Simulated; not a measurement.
A set of 12 reactions (group exchange), with CCSD(T)/CBS values in kJ/mol:

```json
{"reaction": "`O=C(O)O[SiH3]` + `N[SiH2]BF` → `N[SiH]([SiH3])BF` + `O=C(O)O`", "ΔE": "78.6"}
{"reaction": "`OP[SiH2][SeH]` + `[GaH3]` → `OP[SiH2][GaH2]` + H₂Se", "ΔE": "4.6"}
{"reaction": "`CC(C)[O][Sn][OH]` + `COC` → `C[O][Sn][OH]` + `COC(C)C`", "ΔE": "-0.6"}
{"reaction": "`C[BH][AlH][AlH2]` + `FC#CF` → `FC#[C][AlH2]` + `C[BH][AlH][F]`", "ΔE": "-429.5"}
{"reaction": "`C[S][AlH][F]` + GeH₄ → `[F][AlH][GeH3]` + CH₃SH", "ΔE": "83.2"}
{"reaction": "`C[Se]CC=N` + `F[SiH2]Cl` → `C[Se][SiH](F)Cl` + `CC=N`", "ΔE": "-99.9"}
{"reaction": "`CB(F)[SiH3]` + `O[SiH3]` → `CB(F)[SiH2]O` + SiH₄", "ΔE": "5.5"}
{"reaction": "`[F][GeH2][C]1=CC1` + CH₄ → `[CH3][GeH2][C]1=CC1` + H–F", "ΔE": "72.2"}
{"reaction": "`[BH2][SnH]([OH])[F]` + `O[SiH2]F` → `B[SiH](O)F` + `[OH][SnH2][F]`", "ΔE": "29.0"}
{"reaction": "`C[SiH]([GeH3])C#N` + `O[SiH2][SiH3]` → `O[SiH2][SiH2][GeH3]` + `C[SiH2]C#N`", "ΔE": "-9.4"}
{"reaction": "`FC[SiH](S)Cl` + CH₄ → `C[SiH](S)CF` + HCl", "ΔE": "96.4"}
{"reaction": "`OB(O)[Se]C(F)(F)F` + CH₄ → `C[Se]C(F)(F)F` + `OBO`", "ΔE": "95.1"}
```

Gas-phase electronic energies from the program, PBE0-D4/def2-TZVP geometries. CCSD(T)/CBS is the MP2 limit (def2-TZVPP, def2-QZVPP) plus CCSD(T) − MP2 in def2-TZVPP, frozen cores. This one scheme is used for every species. DFT in def2-TZVPP. B3LYP here is the variant with VWN-RPA as its local correlation; programs differ in this. Elements past krypton have def2 core potentials. For Ga, Ge, Se, Sn outer-core shells are correlated without core-valence functions, which leaves a few kJ/mol of doubt a bond. Scalar relativity is left out up to krypton. Each species was taken in one conformer, which may not be the lowest. Close contacts that the SMILES don't draw, and that count in the energies: Ga···O 2.19 Å in `OP[SiH2][GaH2]`.

**Question.** Give the mean, mean absolute and largest difference (level minus CCSD(T)/CBS, kJ/mol) for: PBE-D4, r2SCAN-D4, ωB97M-V, B2PLYP, r2SCAN, B3LYP, HF/def2-TZVPP, MP2/def2-TZVPP, SCS-MP2/def2-TZVPP, CCSD(T)/def2-TZVPP, HF/def2-QZVPP, SCS-MP2/def2-QZVPP, MP2/CBS(def2), CCSD/CBS(def2). (An estimate is asked.)

**Answer.** The program gave:
| level | mean | mean absolute | largest |
| --- | --- | --- | --- |
| PBE-D4 | 0.5 | 9.7 | 49.9 |
| r2SCAN-D4 | 1.4 | 5.8 | 14.4 |
| ωB97M-V | 1.1 | 2.4 | 10.2 |
| B2PLYP | 2.0 | 2.7 | 15.2 |
| r2SCAN | 1.4 | 5.7 | 15.7 |
| B3LYP | 2.5 | 5.5 | 20.7 |
| HF/def2-TZVPP | 5.9 | 9.2 | 30.8 |
| MP2/def2-TZVPP | 0.8 | 4.2 | -19.5 |
| SCS-MP2/def2-TZVPP | 2.0 | 4.7 | -12.9 |
| CCSD(T)/def2-TZVPP | 0.3 | 2.4 | 7.0 |
| HF/def2-QZVPP | 6.3 | 10.1 | 33.0 |
| SCS-MP2/def2-QZVPP | 2.0 | 5.6 | -17.8 |
| MP2/CBS(def2) | 0.5 | 5.6 | -26.5 |
| CCSD/CBS(def2) | 0.3 | 1.4 | 3.6 |

The largest T1 diagnostic in the set is 0.017, for `C[O][Sn][OH]` (customary mark 0.02).

CCSD(T)/CBS is a level of theory with its own doubt, and the functionals carry their triple-zeta basis error, so these figures describe this set and don't rank the functionals.

Wall times of runs on species here (2 to 15 atoms): PBE-D4/def2-TZVPP single point (46 runs), 0.2 to 5.5 s each on 2 to 4 threads, plus one NVIDIA H100 GPU for 3 of the runs; r2SCAN-D4/def2-TZVPP single point (46 runs), 0.5 to 10 s each on 2 to 4 threads, plus one NVIDIA H100 GPU for 3 of the runs; wB97M-V/def2-TZVPP single point (46 runs), 0.55 to 23 s each on 2 to 4 threads, plus one NVIDIA H100 GPU for 3 of the runs; CCSD(T)/def2-QZVPP single point (13 runs), 0.75 to 34 s each on 2 to 4 threads, plus one NVIDIA H100 GPU for 4 of the runs; MP2/def2-QZVPP single point (33 runs), 4.2 to 56 s each on 2 to 4 threads, plus one NVIDIA H100 GPU for 4 of the runs; PBE0-D4/def2-TZVP vibrational analysis (37 runs), 1.2 s to 5.5 min each on 2 to 4 threads, plus one NVIDIA H100 GPU for one of the runs. They ran on various AMD EPYC, Arm Neoverse and Intel Xeon processors (where recorded). Some hosts and some GPUs were shared, and the program was a development build.
